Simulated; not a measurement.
Reactions of CH$_{6}$AlFSi, SMILES `[F][AlH][CH2][SiH3]`.

Program: an electronic-structure code. Geometries: PBE0-D4/def2-TZVP. ΔE: electronic, gas phase. CCSD(T)/CBS adds triple-zeta CCSD(T) − MP2 to the extrapolated MP2 energy (def2 sets, frozen cores). This one scheme is used for every species. Functionals use def2-TZVPP. Elements past krypton have def2 core potentials. For Ga, Te outer-core shells are correlated without core-valence functions, which leaves a few kJ/mol of doubt a bond. Scalar relativity is left out up to krypton. Each species was taken in one conformer, which may not be the lowest. Close contacts that the SMILES don't draw, and that count in the energies: Cl···Al 2.48 Å in `[SiH3][CH2][AlH][CH2]Cl`.

| reaction | ωB97M-V (eV) | ωB97X-V (eV) | PBE0-D4 (eV) | HF/CBS(def2) (eV) |
| --- | --- | --- | --- | --- |
| `[F][AlH][CH2][SiH3]` → `C[SiH2][AlH][F]` | 0.23 | 0.15 | 0.08 | 0.20 |
| `[F][AlH][CH2][SiH3]` → `F[SiH2][CH2][AlH2]` | 0.55 | 0.55 | 0.57 | 0.48 |
| `[F][AlH][CH2][SiH3]` + H₂Te → `[SiH3][CH2][AlH][TeH]` + H–F | 0.73 | 0.74 | 0.55 | 0.88 |
| `[F][AlH][CH2][SiH3]` + H₂S → `[F][AlH][CH2]S` + SiH₄ | 0.73 | 0.70 | 0.72 | 0.68 |
| `[F][AlH][CH2][SiH3]` + `BCCl` → `[SiH3][CH2][AlH][CH2]Cl` + `BF` | 0.38 | 0.42 | 0.37 | 0.56 |
| `[F][AlH][CH2][SiH3]` + H–F → `F[CH2][AlH][F]` + SiH₄ | 1.33 | 1.26 | 1.38 | 1.14 |
| `[F][AlH][CH2][SiH3]` + `CC(C)N` → `CC(C)[NH][AlH][F]` + `C[SiH3]` | -0.84 | -0.85 | -0.81 | -0.91 |
| `[F][AlH][CH2][SiH3]` + `N=CB[SiH3]` → `N=[CH][AlH][CH2][SiH3]` + `FB[SiH3]` | 0.63 | 0.65 | 0.64 | 0.71 |
| `[F][AlH][CH2][SiH3]` + `C#[C][GaH][SH]` → `C#[C][AlH][F]` + `[SiH3][CH2][GaH][SH]` | -0.11 | -0.10 | -0.11 | -0.09 |
| `[F][AlH][CH2][SiH3]` + `C=C[Si](O)(O)O` → `[OH][Al]([F])[CH2][SiH3]` + `C=C[SiH](O)O` | -0.23 | -0.24 | -0.24 | -0.19 |

Q: Give the CCSD(T)/CBS values in the same order. (Estimate.)

A: the program gave: 0.18, 0.58, 0.61, 0.74, 0.43, 1.45, -0.85, 0.70, -0.16, -0.27 eV.

Largest T1 diagnostic: 0.014, for `FB[SiH3]`.

Wall-clock times of runs on species here (2 to 15 atoms): PBE0-D4/def2-TZVPP single point (25 runs), 0.15 to 22 s each on 2 to 4 threads, plus one NVIDIA H100 GPU for one of the runs; PBE0-D4/def2-TZVP vibrational analysis (19 runs), 1.2 s to 4 min each on 2 to 4 threads. They ran on various AMD EPYC, Arm Neoverse and Intel Xeon processors (where recorded). Some hosts and some GPUs were shared with other jobs. The program was a development build.
